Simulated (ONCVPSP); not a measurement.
Building the ONCV potential for neptunium (Np) (PBEsol, scalar-relativistic).

ONCVPSP 4.0.1 was run on this input:

```
# ATOM AND REFERENCE CONFIGURATION
# atsym  z   nc   nv     iexc    psfile
  Np 93.00   13    4  -116133      upf
#
#   n    l    f
    1    0    2.00
    2    0    2.00
    2    1    6.00
    3    0    2.00
    3    1    6.00
    3    2   10.00
    4    0    2.00
    4    1    6.00
    4    2   10.00
    4    3   14.00
    5    0    2.00
    5    1    6.00
    5    2   10.00
    5    3    4.00
    6    0    2.00
    6    1    6.00
    6    2    1.00
#
# PSEUDOPOTENTIAL AND OPTIMIZATION
# lmax
    3
#
#   l,   rc,      ep,       ncon, nbas, qcut
    0    2.20    0.00    4    7    4.60
    1    2.55    0.00    5    8    5.40
    2    4.00    0.00    4    8    4.30
    3    1.60    0.00    4    8   10.00
#
# LOCAL POTENTIAL
# lloc, lpopt,  rc(5),   dvloc0
    4    5    1.30    0.00
#
# VANDERBILT-KLEINMAN-BYLANDER PROJECTORs
# l, nproj, debl
    0    2    0.40
    1    2    1.10
    2    2    2.00
    3    2    2.80
#
# MODEL CORE CHARGE
# icmod, fcfact, rcfact
    0    0.00    0.00
#
# LOG DERIVATIVE ANALYSIS
# epsh1, epsh2, depsh
   -4.00    5.00    0.02
#
# OUTPUT GRID
# rlmax, drl
    6.00    0.01
#
# TEST CONFIGURATIONS
# ncnf
    4
# nvcnf
#   n    l    f
    5
    5    3    4.00
    6    0    2.00
    6    1    6.00
    6    2    1.00
    7    0    2.00
#
    5
    5    3    4.00
    6    0    2.00
    6    1    6.00
    6    2    1.00
    7    0    1.00
#
    4
    5    3    4.00
    6    0    2.00
    6    1    6.00
    6    2    0.00
#
    5
    5    3    4.00
    6    0    2.00
    6    1    6.00
    6    2    1.50
    7    0    1.50
#
```

Command:

```bash
oncvpsp.x < Np.dat > Np.out
```

Output (shortened: citation, most of the input echo, consistency checks and plot data are left out):

```
ONCVPSP  (Optimized Norm-Conservinng Vanderbilt PSeudopotential)
scalar-relativistic version 4.0.1

#   n    l    f        energy (Ha)
    1    0    2.00    -4.3807150E+03
    2    0    2.00    -8.2291290E+02
    2    1    6.00    -6.8068606E+02
    3    0    2.00    -2.0890385E+02
    3    1    6.00    -1.6955626E+02
    3    2   10.00    -1.3611632E+02
    4    0    2.00    -5.3967116E+01
    4    1    6.00    -4.1127538E+01
    4    2   10.00    -2.8445983E+01
    4    3   14.00    -1.5071956E+01
    5    0    2.00    -1.2467288E+01
    5    1    6.00    -8.4727934E+00
    5    2   10.00    -4.3325516E+00
    5    3    4.00    -6.4415242E-01
    6    0    2.00    -2.3278639E+00
    6    1    6.00    -1.3702317E+00
    6    2    1.00    -5.2517320E-01

Reference configufation results
  iterations    21
  all-electron total energy (Ha)   -2.87596491D+04

Begin loop to  construct optimized pseudo wave functions
and semi-local pseudopoentials for all angular momenta

WARNING wellstate: moderately localized bound state found for n= 7 l=  0
WARNING scattering state with energy  0.05000000
WARNING will be used for the first projector

   Wellstate for l =  0  n =  8
     eigenvalue =   0.0500
     asymptotic potential =   0.5500
     half-point radius =  5.5439

Calculating optimized projector #   1

 for l=   0

    Fraction of norm inside rc  0.941645
    Optimizing pswf for qcut=   4.60 a_B^-1,  ecut=  10.59 Ha
    Residual kinetic energy error=  2.16D-04 Ha

    Energy error per electron        Cutoff
         Ha          eV             Ha
         0.01000     0.27211        6.82
         0.00100     0.02721        9.15
         0.00010     0.00272       15.55
         0.00001     0.00027       26.86

Calculating optimized projector #   2

 for l=   0

    Fraction of norm inside rc  0.073856
    Optimizing pswf for qcut=   4.60 a_B^-1,  ecut=  10.59 Ha
    Residual kinetic energy error=  3.55D-04 Ha

    Energy error per electron        Cutoff
         Ha          eV             Ha
         0.01000     0.27211        6.41
         0.00100     0.02721        9.41
         0.00010     0.00272       16.95
         0.00001     0.00027       32.59

WARNING wellstate: negative energy specified for n= 7 l=  1
WARNING scattering state with energy  0.25000000
WARNING will be used for the first projector

   Wellstate for l =  1  n =  8
     eigenvalue =   0.2500
     asymptotic potential =   0.7500
     half-point radius =  5.8101

Calculating optimized projector #   1

 for l=   1

    Fraction of norm inside rc  0.902273
    Optimizing pswf for qcut=   5.40 a_B^-1,  ecut=  14.57 Ha
    Residual kinetic energy error=  2.43D-05 Ha

    Energy error per electron        Cutoff
         Ha          eV             Ha
         0.01000     0.27211        7.08
         0.00100     0.02721       10.81
         0.00010     0.00272       13.25
         0.00001     0.00027       23.90

Calculating optimized projector #   2

 for l=   1

    Fraction of norm inside rc  0.093878
    Optimizing pswf for qcut=   5.40 a_B^-1,  ecut=  14.57 Ha
    Residual kinetic energy error=  2.69D-05 Ha

    Energy error per electron        Cutoff
         Ha          eV             Ha
         0.01000     0.27211        4.17
         0.00100     0.02721       10.50
         0.00010     0.00272       13.22
         0.00001     0.00027       19.14

   Wellstate for l =  2  n = 10
     eigenvalue =   1.4748
     asymptotic potential =   1.9748
     half-point radius =  7.5259

Calculating optimized projector #   1

 for l=   2

    Fraction of norm inside rc  0.899136
    Optimizing pswf for qcut=   4.30 a_B^-1,  ecut=   9.25 Ha
    Residual kinetic energy error=  5.75D-09 Ha

    Energy error per electron        Cutoff
         Ha          eV             Ha
         0.01000     0.27211        3.68
         0.00100     0.02721        5.00
         0.00010     0.00272        6.18
         0.00001     0.00027        7.00

Calculating optimized projector #   2

 for l=   2

    Fraction of norm inside rc  0.156651
    Optimizing pswf for qcut=   4.30 a_B^-1,  ecut=   9.25 Ha
    Residual kinetic energy error=  3.80D-08 Ha

    Energy error per electron        Cutoff
         Ha          eV             Ha
         0.01000     0.27211        4.75
         0.00100     0.02721        6.16
         0.00010     0.00272        6.94
         0.00001     0.00027        7.78

   Wellstate for l =  3  n =  7
     eigenvalue =   2.1558
     asymptotic potential =   2.6558
     half-point radius =  3.1993

Calculating optimized projector #   1

 for l=   3

    Fraction of norm inside rc  0.709839
    Optimizing pswf for qcut=   9.99 a_B^-1,  ecut=  49.94 Ha
    Residual kinetic energy error=  1.49D-05 Ha

    Energy error per electron        Cutoff
         Ha          eV             Ha
         0.01000     0.27211       35.01
         0.00100     0.02721       41.22
         0.00010     0.00272       46.09
         0.00001     0.00027       56.38

Calculating optimized projector #   2

 for l=   3

    Fraction of norm inside rc  0.073661
    Optimizing pswf for qcut=   9.99 a_B^-1,  ecut=  49.94 Ha
    Residual kinetic energy error=  4.30D-05 Ha

    Energy error per electron        Cutoff
         Ha          eV             Ha
         0.01000     0.27211       34.59
         0.00100     0.02721       42.04
         0.00010     0.00272       47.88
         0.00001     0.00027       75.47

Construct Vanderbilt / Kleinmman-Bylander projectors

B matrix Hermiticity error, ll=   0
   1   2   -2.4348E-04

  Orthonormal projector coefficients  1.2302E+01  1.6129E+00

B matrix Hermiticity error, ll=   1
   1   2   -1.3817E-04

  Orthonormal projector coefficients  9.1449E+00  9.7747E-01

B matrix Hermiticity error, ll=   2
   1   2   -8.0525E-05

  Orthonormal projector coefficients  5.7170E+00  5.5089E-01

B matrix Hermiticity error, ll=   3
   1   2   -4.1005E-04

  Orthonormal projector coefficients -3.4915E+00 -1.2259E+00

Pseudoatom total energy  -59.883022

Diagnostic tests using Vanderbilt-Kleinman-Bylander pseudopotentials
  1 or more projectors used as specified by nproj input data

   l    rcore       rmatch      e in        delta e   norm test  slope test

   0   2.2116856   2.2788372  -2.3278639   0.0000018   1.0001952   1.0001913
   0   2.2116856   2.2788372   0.0500000   0.0000163   1.0001917   1.0001917

   1   2.5531418   2.6306607  -1.3702317  -0.0000010   1.0000802   1.0000831
   1   2.5531418   2.6306607   0.2500000   0.0000096   1.0002720   1.0002720

   2   4.0227354   4.1448743  -0.5251732  -0.0000001   1.0000223   1.0000254
   2   4.0227354   4.1448743   1.4748268   0.0000085   1.0000986   1.0000986

   3   1.6011515   1.6497660  -0.6441524   0.0000029   1.0001617   1.0001458
   3   1.6011515   1.6497660   2.1558476   0.0000795   1.0004217   1.0004217

 Testing for bound ghosts
   n   l    E NL Schr. Eq   E Basis Diag.   E Cutoff

       0                       -3.807014     38.95  WARNING - GHOST(-)
   1   0       -2.327862       -2.327859     38.95

   2   1       -1.370233       -1.370232     46.67

   3   2       -0.525173       -0.525169     21.38

   4   3       -0.644150       -0.642470    151.61

 Testing for highly-localized positive-energy ghosts
       l    <radius>/rc     E Basis Diag.   E Cutoff

       1        0.253691        0.846878     46.67  WARNING - GHOST(+)

       2        0.921254        3.354021     21.38  WARNING - GHOST(+)

Test configuration 0

   n   l     f        eae           eps        diff
   1   0  2.0000-4380.71503565
   2   0  2.0000 -822.91289968
   2   1  6.0000 -680.68605926
   3   0  2.0000 -208.90384958
   3   1  6.0000 -169.55625761
   3   2 10.0000 -136.11631680
   4   0  2.0000  -53.96711606
   4   1  6.0000  -41.12753801
   4   2 10.0000  -28.44598256
   4   3 14.0000  -15.07195567
   5   0  2.0000  -12.46728797
   5   1  6.0000   -8.47279341
   5   2 10.0000   -4.33255158
   5   3  4.0000   -0.64415242   -0.64414953    2.89D-06
   6   0  2.0000   -2.32786386   -2.32786210    1.76D-06
   6   1  6.0000   -1.37023174   -1.37023274   -1.00D-06
   6   2  1.0000   -0.52517320   -0.52517335   -1.45D-07

    Total energies and differences
      AE_ref= -2.87596491D+04  AE_tst= -2.87596491D+04  dif=  0.00D+00
      PS_ref= -5.98830224D+01  PS_tst= -5.98830224D+01  dif=  4.26D-14
      PSP excitation error= -4.26D-14

Test configuration 1

   n   l     f        eae           eps        diff
   1   0  2.0000-4380.22343445
   2   0  2.0000 -822.42367676
   2   1  6.0000 -680.19679426
   3   0  2.0000 -208.41567901
   3   1  6.0000 -169.06808732
   3   2 10.0000 -135.62817588
   4   0  2.0000  -53.47875382
   4   1  6.0000  -40.63917372
   4   2 10.0000  -27.95766433
   4   3 14.0000  -14.58374855
   5   0  2.0000  -11.97922751
   5   1  6.0000   -7.98465919
   5   2 10.0000   -3.84429489
   5   3  4.0000   -0.15765829   -0.15652244    1.14D-03
   6   0  2.0000   -1.83793266   -1.83744350    4.89D-04
   6   1  6.0000   -0.88243411   -0.88258496   -1.51D-04
   6   2  1.0000   -0.08403127   -0.08426846   -2.37D-04
   7   0  2.0000   -0.15938908   -0.15933481    5.43D-05

    Total energies and differences
      AE_ref= -2.87596491D+04  AE_tst= -2.87603508D+04  dif= -7.02D-01
      PS_ref= -5.98830224D+01  PS_tst= -6.05849807D+01  dif= -7.02D-01
      PSP excitation error=  3.12D-04

Test configuration 2

   n   l     f        eae           eps        diff
   1   0  2.0000-4380.45150609
   2   0  2.0000 -822.65076397
   2   1  6.0000 -680.42389962
   3   0  2.0000 -208.64238990
   3   1  6.0000 -169.29479947
   3   2 10.0000 -135.85486769
   4   0  2.0000  -53.70556320
   4   1  6.0000  -40.86598677
   4   2 10.0000  -28.18445973
   4   3 14.0000  -14.81050286
   5   0  2.0000  -12.20596883
   5   1  6.0000   -8.21144347
   5   2 10.0000   -4.07114258
   5   3  4.0000   -0.38415181   -0.38347115    6.81D-04
   6   0  2.0000   -2.06568597   -2.06540317    2.83D-04
   6   1  6.0000   -1.10995765   -1.11003822   -8.06D-05
   6   2  1.0000   -0.29140359   -0.29157193   -1.68D-04
   7   0  1.0000   -0.34834397   -0.34830693    3.70D-05

    Total energies and differences
      AE_ref= -2.87596491D+04  AE_tst= -2.87600988D+04  dif= -4.50D-01
      PS_ref= -5.98830224D+01  PS_tst= -6.03329275D+01  dif= -4.50D-01
      PSP excitation error=  2.12D-04

Test configuration 3

   n   l     f        eae           eps        diff
   1   0  2.0000-4381.07449506
   2   0  2.0000 -823.27326777
   2   1  6.0000 -681.04646381
   3   0  2.0000 -209.26194518
   3   1  6.0000 -169.91432082
   3   2 10.0000 -136.47471421
   4   0  2.0000  -54.32477108
   4   1  6.0000  -41.48516920
   4   2 10.0000  -28.80362056
   4   3 14.0000  -15.42938907
   5   0  2.0000  -12.82401485
   5   1  6.0000   -8.82957582
   5   2 10.0000   -4.68986129
   5   3  4.0000   -0.99600455   -0.99464481    1.36D-03
   6   0  2.0000   -2.68425647   -2.68252938    1.73D-03
   6   1  6.0000   -1.71626288   -1.71612327    1.40D-04

    Total energies and differences
      AE_ref= -2.87596491D+04  AE_tst= -2.87589760D+04  dif=  6.73D-01
      PS_ref= -5.98830224D+01  PS_tst= -5.92095740D+01  dif=  6.73D-01
      PSP excitation error= -3.26D-04

Test configuration 4

   n   l     f        eae           eps        diff
   1   0  2.0000-4380.20853626
   2   0  2.0000 -822.40800145
   2   1  6.0000 -680.18111594
   3   0  2.0000 -208.40034431
   3   1  6.0000 -169.05275732
   3   2 10.0000 -135.61275844
   4   0  2.0000  -53.46346051
   4   1  6.0000  -40.62386800
   4   2 10.0000  -27.94233657
   4   3 14.0000  -14.56845515
   5   0  2.0000  -11.96381668
   5   1  6.0000   -7.96913943
   5   2 10.0000   -3.82844549
   5   3  4.0000   -0.14202093   -0.14142365    5.97D-04
   6   0  2.0000   -1.82127953   -1.82140920   -1.30D-04
   6   1  6.0000   -0.86722823   -0.86733507   -1.07D-04
   6   2  1.5000   -0.07519439   -0.07527441   -8.00D-05
   7   0  1.5000   -0.15323088   -0.15321221    1.87D-05

    Total energies and differences
      AE_ref= -2.87596491D+04  AE_tst= -2.87603124D+04  dif= -6.63D-01
      PS_ref= -5.98830224D+01  PS_tst= -6.05467101D+01  dif= -6.64D-01
      PSP excitation error=  3.63D-04
```

Note: ghosts flagged at negative energy: s at -103.6 eV; GHOST(+) flagged for p at 23.0 eV, d at 91.3 eV. A true bound ghost makes a file unfit for plane-wave use.

The run took about 7.5 s on one core of a shared server CPU.
